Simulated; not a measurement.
Sb IV, 48 electrons, occupied as [Kr] 4d10 5s2 (the NIST ground configuration).

All-electron calculation, Dirac Kohn-Sham, XLYP, spin-unpolarised, spherical densities, point nucleus. Program: a radial shooting solver on a logarithmic mesh with Libxc functionals.

Energy parts (Ry):
total: -12965.82939
kinetic: 13683.45042
electron-nucleus: -31378.73696
Hartree: 5071.49310
exchange-correlation: -342.03596

Orbitals (lengths in bohr, moments of r in powers of bohr; r(max) is where P^2 peaks):
[
 {"orbital": "1s1/2", "occ.": "2", "eigenvalue (Ry)": "-2228.658", "r(max)": "0.01834", "small-component weight": "3.52e-02"},
 {"orbital": "2s1/2", "occ.": "2", "eigenvalue (Ry)": "-340.8757", "r(max)": "0.1038", "small-component weight": "7.47e-03"},
 {"orbital": "2p1/2", "occ.": "2", "eigenvalue (Ry)": "-319.0600", "r(max)": "0.07982", "small-component weight": "7.49e-03"},
 {"orbital": "2p3/2", "occ.": "4", "eigenvalue (Ry)": "-300.5393", "r(max)": "0.08443", "small-component weight": "7.14e-03"},
 {"orbital": "3s1/2", "occ.": "2", "eigenvalue (Ry)": "-68.56044", "r(max)": "0.3001", "small-component weight": "2.18e-03"},
 {"orbital": "3p1/2", "occ.": "2", "eigenvalue (Ry)": "-59.64383", "r(max)": "0.2864", "small-component weight": "2.12e-03"},
 {"orbital": "3p3/2", "occ.": "4", "eigenvalue (Ry)": "-56.22706", "r(max)": "0.2969", "small-component weight": "2.02e-03"},
 {"orbital": "3d3/2", "occ.": "4", "eigenvalue (Ry)": "-40.47751", "r(max)": "0.2425", "small-component weight": "1.91e-03"},
 {"orbital": "3d5/2", "occ.": "6", "eigenvalue (Ry)": "-39.76731", "r(max)": "0.2454", "small-component weight": "1.88e-03"},
 {"orbital": "4s1/2", "occ.": "2", "eigenvalue (Ry)": "-13.08095", "r(max)": "0.7226", "small-component weight": "6.00e-04"},
 {"orbital": "4p1/2", "occ.": "2", "eigenvalue (Ry)": "-10.06389", "r(max)": "0.7455", "small-component weight": "5.39e-04"},
 {"orbital": "4p3/2", "occ.": "4", "eigenvalue (Ry)": "-9.42938", "r(max)": "0.7699", "small-component weight": "5.09e-04"},
 {"orbital": "4d3/2", "occ.": "4", "eigenvalue (Ry)": "-4.65371", "r(max)": "0.8403", "small-component weight": "3.67e-04"},
 {"orbital": "4d5/2", "occ.": "6", "eigenvalue (Ry)": "-4.56099", "r(max)": "0.8495", "small-component weight": "3.60e-04"},
 {"orbital": "5s1/2", "occ.": "2", "eigenvalue (Ry)": "-2.86653", "r(max)": "1.812", "small-component weight": "1.08e-04"}
]

The highest occupied level is 5s1/2 at -39.001 eV. For comparison, the ionisation energy in NIST's Atomic Spectra Database is 43.80 eV (measured). In exact Kohn-Sham theory the highest level is minus the ionisation energy, but local and semilocal functionals leave it too shallow, through self-interaction and a potential that decays too fast; potentials with the right tail come closer. Summed over all electrons, <r^2> = 30.09 bohr^2, which gives a Langevin (diamagnetic) susceptibility term of -23.8 x 10^-6 cm^3/mol. The density falls to 0.001 e/bohr^3 at r = 3.46 bohr.

Run on one thread of a shared host, so times are rough (Arm Neoverse N1): 0.17 s of CPU time, 0.17 s wall, 14 iterations on 2501 mesh points.
